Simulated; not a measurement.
Program: an electronic-structure code. Geometries: PBE0-D4/def2-TZVP. ΔE: electronic, gas phase. CBS: MP2 limit from def2 TZ/QZ plus the TZ coupled-cluster correction, frozen cores. This one scheme is used for every species. For Se outer-core shells are correlated without core-valence functions, which leaves a few kJ/mol of doubt a bond. Scalar relativity is left out up to krypton. One conformer a species, not always the lowest.

Consider the formal hydrolysis of the Si–C bond: `O=C(O)[SiH2][SeH]` + H₂O → `O[SiH2][SeH]` + `O=CO`.

```tsv
species	CCSD(T)/CBS(def2) energy (Eh)
`O=C(O)[SiH2][SeH]`	-2880.61627
H₂O	-76.37941
`O[SiH2][SeH]`	-2767.43299
`O=CO`	-189.60296
```

Task: Work out ΔE.

Result: ΔE = (-2767.43299) + (-189.60296) − (-2880.61627) − (-76.37941) = -0.04027 Eh = -105.7 kJ/mol.

Largest T1 diagnostic among the species: 0.016.

The D4 term adds +6.5 kJ/mol with B3LYP and +3.8 kJ/mol with PBE0; it sums over pairs of atoms, weighted by their polarisabilities, and B3LYP, whose exchange is more repulsive, gets the larger term. From PBE to PBE0 (25 % exact exchange), in def2-TZVPP and without D4, ΔE moves by −5.5 kJ/mol.

B3LYP here is the variant with VWN-RPA as its local correlation; programs differ in this.

Wall times of runs on species here (3 to 9 atoms): PBE0-D4/def2-TZVPP single point (4 runs), 0.2 to 3.1 s each on 2 to 4 threads; PBE0-D4/def2-TZVP vibrational analysis (3 runs), 0.8 to 97 s each on 2 threads. They ran on various AMD EPYC and Arm Neoverse processors (where recorded). Some hosts were shared with other jobs. The program was a development build.
